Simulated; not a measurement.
An input meant for HfCp(SMe)3 (C₈H₁₄HfS₃) (charge 0, singlet; atoms displaced at random, 0.08 Å in each coordinate).

```yaml
crystal:
  periodic: [true, true, true]
  atoms:
    - {symbol: Hf, position_ang: [-0.172374, 0.062106, -0.692833]}
    - {symbol: C, position_ang: [-0.471190, 1.218635, 1.734505]}
    - {symbol: C, position_ang: [0.990365, 0.573001, 1.461674]}
    - {symbol: C, position_ang: [0.979015, -0.904193, 1.653090]}
    - {symbol: C, position_ang: [-0.455647, -1.266617, 1.597581]}
    - {symbol: C, position_ang: [-1.190615, -0.044131, 1.586584]}
    - {symbol: H, position_ang: [-0.667672, 2.024939, 1.716305]}
    - {symbol: H, position_ang: [1.999814, 1.258736, 1.406902]}
    - {symbol: H, position_ang: [1.785498, -1.464890, 1.551311]}
    - {symbol: H, position_ang: [-0.791782, -2.243455, 1.513280]}
    - {symbol: H, position_ang: [-2.234377, 0.032361, 1.597245]}
    - {symbol: S, position_ang: [2.157384, 0.400465, -1.737301]}
    - {symbol: C, position_ang: [2.734156, 2.056711, -1.062419]}
    - {symbol: H, position_ang: [3.360030, 2.584394, -1.778889]}
    - {symbol: H, position_ang: [3.431760, 1.892413, -0.285049]}
    - {symbol: H, position_ang: [1.894722, 2.644584, -0.691376]}
    - {symbol: S, position_ang: [-1.714493, 1.430045, -1.709706]}
    - {symbol: C, position_ang: [-3.138662, 1.661342, -0.757480]}
    - {symbol: H, position_ang: [-3.645309, 0.587279, -0.664796]}
    - {symbol: H, position_ang: [-3.742268, 2.407530, -1.272525]}
    - {symbol: H, position_ang: [-2.920295, 2.112262, 0.149700]}
    - {symbol: S, position_ang: [-0.586431, -2.034856, -1.719726]}
    - {symbol: C, position_ang: [0.425054, -3.519392, -0.833544]}
    - {symbol: H, position_ang: [0.651690, -4.297428, -1.642343]}
    - {symbol: H, position_ang: [-0.397852, -3.938003, -0.283853]}
    - {symbol: H, position_ang: [1.139144, -3.263112, -0.501007]}
basis:
  gaussian: {orbitals: def2-SVPD, fitting: {mean_field: def2-universal-jkfit}, nuclear_model: gaussian}
hamiltonian: {xc: {name: r2SCANh}, dispersion: d3bjatm}
output: {forces: true}
```

```sh
$ dft run in.yaml --threads 2 --pin off --events-out ev --progress --plain --max-ram 31744MiB --backend cuda --devices 0, --max-vram 18GiB
```

**Question.** Predict how the program answers.

**Answer.** The input was rejected before any iteration. The species is marked periodic without a cell.
```
Error: YAML parse error: error: line 2 column 3: crystal: missing field `lattice` (a structure is typed as `lattice` and `atoms`, a molecule's as `atoms` in Å alone, or read from a run's directory, `checkpoint`)
 --> <input>:2:3
1 | crystal:
2 |   periodic: [true, true, true]
3 |   atoms:
4 |     - {symbol: Hf, position_ang: [-0.172374, 0.062106, -0.692833]}
```

The run behind this (26 atoms in its input) lasted 0.05 s of wall time on one NVIDIA H100 GPU, with 2 threads of AMD EPYC 7R13. The host and GPU were shared with other jobs. The program was a development build.
